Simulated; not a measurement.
Reactions of `B[CH2][AlH][CH3]`.

Gas-phase electronic energies from the program, PBE0-D4/def2-TZVP geometries. CBS: MP2 limit from def2 TZ/QZ plus the TZ coupled-cluster correction, frozen cores. This one scheme is used for every species. Double bonds are as drawn, so ΔE can hold a change between cis and trans. Functionals use def2-TZVPP. Elements past krypton have def2 core potentials. For Ge, I outer-core shells are correlated without core-valence functions, which leaves a few kJ/mol of doubt a bond. Scalar relativity is left out up to krypton. Each species was taken in one conformer, which may not be the lowest. Close contacts that the SMILES don't draw, and that count in the energies: O···B 1.68 Å in `BCO`.

```json
{"reaction": "`B[CH2][AlH][CH3]` → `CB[CH2][AlH2]`", "PBE-D4 (kJ/mol)": "-1", "ωB97M-V (kJ/mol)": "0", "CCSD(T)/CBS(def2) (kJ/mol)": "0"}
{"reaction": "`B[CH2][AlH][CH3]` + HCl → `[CH3][AlH][Cl]` + `BC`", "PBE-D4 (kJ/mol)": "-124", "ωB97M-V (kJ/mol)": "-135", "CCSD(T)/CBS(def2) (kJ/mol)": "-134"}
{"reaction": "`B[CH2][AlH][CH3]` → `[BH2][Al]([CH3])[CH3]`", "PBE-D4 (kJ/mol)": "78", "ωB97M-V (kJ/mol)": "83", "CCSD(T)/CBS(def2) (kJ/mol)": "77"}
{"reaction": "`B[CH2][AlH][CH3]` + GeH₄ → `B[CH2][AlH][GeH3]` + CH₄", "PBE-D4 (kJ/mol)": "-38", "ωB97M-V (kJ/mol)": "-27", "CCSD(T)/CBS(def2) (kJ/mol)": "-34"}
{"reaction": "`B[CH2][AlH][CH3]` + `C#CO` → `C#CO[CH2][AlH][CH3]` + BH₃", "PBE-D4 (kJ/mol)": "119", "ωB97M-V (kJ/mol)": "115", "CCSD(T)/CBS(def2) (kJ/mol)": "116"}
{"reaction": "`B[CH2][AlH][CH3]` + `O/C=C\\I` → `[CH3][AlH]/[CH]=C/I` + `BCO`", "PBE-D4 (kJ/mol)": "73", "ωB97M-V (kJ/mol)": "72", "CCSD(T)/CBS(def2) (kJ/mol)": "69"}
{"reaction": "`B[CH2][AlH][CH3]` + `OC(F)Cl` → `BOC(F)Cl` + `[CH3][AlH][CH3]`", "PBE-D4 (kJ/mol)": "-70", "ωB97M-V (kJ/mol)": "-80", "CCSD(T)/CBS(def2) (kJ/mol)": "-81"}
{"reaction": "`B[CH2][AlH][CH3]` + `OC(F)F` → `BCOC(F)F` + `[CH3][AlH2]`", "PBE-D4 (kJ/mol)": "147", "ωB97M-V (kJ/mol)": "141", "CCSD(T)/CBS(def2) (kJ/mol)": "145"}
{"reaction": "`B[CH2][AlH][CH3]` + `C=C(F)SC` → `BC(=C)SC` + `[CH3][AlH][CH2]F`", "PBE-D4 (kJ/mol)": "74", "ωB97M-V (kJ/mol)": "73", "CCSD(T)/CBS(def2) (kJ/mol)": "65"}
{"reaction": "`B[CH2][AlH][CH3]` + H₂O → `[CH3][AlH][OH]` + `BC`", "PBE-D4 (kJ/mol)": "-94", "ωB97M-V (kJ/mol)": "-105", "CCSD(T)/CBS(def2) (kJ/mol)": "-103"}
```

Largest T1 diagnostic: 0.013, for `C#CO`.

Wall-clock times of runs on species here (2 to 13 atoms): PBE-D4/def2-TZVPP single point (26 runs), 0.25 to 3.8 s each; PBE0-D4/def2-TZVPP single point (26 runs), 0.2 to 4.7 s each; B97M-V/def2-TZVPP single point (22 runs), 0.55 to 14 s each; PBE0-D4/def2-TZVP relaxation (26 runs), 0.65 s to 2.5 min each; CCSD(T)/def2-TZVPP single point (26 runs), 0.25 s to 17 min each; PBE0-D4/def2-TZVP vibrational analysis (22 runs), 0.8 s to 2.9 min each. They ran on 2 to 4 threads of various AMD EPYC, Arm Neoverse and Intel Xeon processors (where recorded). Some hosts were shared with other jobs. The program was a development build.
